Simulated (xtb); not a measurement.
xtb input (GFN-FF):

```bash
xtb mol.xyz --gfnff --opt tight --chrg 0 --uhf 0
```
mol.xyz:
```
5

Ca     0.00000000     0.00000000     0.00000000
O      0.00000000     0.00000000     2.03878289
O     -0.00000000    -0.00000000    -2.03878289
H      0.00000000     0.00000000     2.99386893
H     -0.00000000    -0.00000000    -2.99386893
```

End of the output:

```
         :::::::::::::::::::::::::::::::::::::::::::::::::::::
         ::                     SUMMARY                     ::
         :::::::::::::::::::::::::::::::::::::::::::::::::::::
         :: total energy              -0.600082803954 Eh    ::
         :: gradient norm              0.000330340719 Eh/a0 ::
         ::.................................................::
         :: bond energy               -0.397215988304 Eh    ::
         :: angle energy               0.000000000000 Eh    ::
         :: torsion energy             0.000000000000 Eh    ::
         :: repulsion energy           0.027320517725 Eh    ::
         :: electrostat energy        -0.229290614077 Eh    ::
         :: dispersion energy         -0.000908598929 Eh    ::
         :: HB energy                  0.000000000000 Eh    ::
         :: XB energy                  0.000000000000 Eh    ::
         :: bonded atm energy          0.000011879631 Eh    ::
         :: external energy            0.000000000000 Eh    ::
         :: add. restraining           0.000000000000 Eh    ::
         :: total charge               0.000000000000 e     ::
         :::::::::::::::::::::::::::::::::::::::::::::::::::::

           -------------------------------------------------
          |                Property Printout                |
           -------------------------------------------------

molecular dipole:
                 x           y           z       tot (Debye)
 q only:        0.000       0.000       0.000       0.000
           -------------------------------------------------
          |                Geometry Summary                 |
           -------------------------------------------------

      molecular mass/u    :       74.0927139
   center of mass at/Å    :        0.0000000      -0.0000000       0.0000000
  moments of inertia/u·Å² :        0.1341590E-32   0.1510612E+03   0.1510612E+03
rotational constants/cm⁻¹ :        0.1256542E+35   0.1115947E+00   0.1115947E+00

 * 4 selected distances

     #   Z          #   Z                                           value/Å
     1  20 Ca       2   8 O                                       2.0370256
     1  20 Ca       3   8 O                                       2.0370256 (max)
     2   8 O        4   1 H                                       0.9745337 (min)
     3   8 O        5   1 H                                       0.9745337

 * 2 distinct bonds (by element types)

   Z      Z             #   av. dist./Å        max./Å        min./Å
   1 H    8 O           2     0.9745337     0.9745337     0.9745337
   8 O   20 Ca          2     2.0370256     2.0370256     2.0370256

optimized geometry written to: xtbopt.xyz

           -------------------------------------------------
          | TOTAL ENERGY               -0.600082803954 Eh   |
          | GRADIENT NORM               0.000330340719 Eh/α |
           -------------------------------------------------
########################################################################
[WARNING] Runtime exception occurred
-1- gfnff_setup: Could not read topology file.
########################################################################

------------------------------------------------------------------------
Note: The following floating-point exceptions are signalling: IEEE_UNDERFLOW_FLAG IEEE_DENORMAL
normal termination of xtb
------------------------------------------------------------------------
 total:
 SCF:
 ANC optimizer:
```
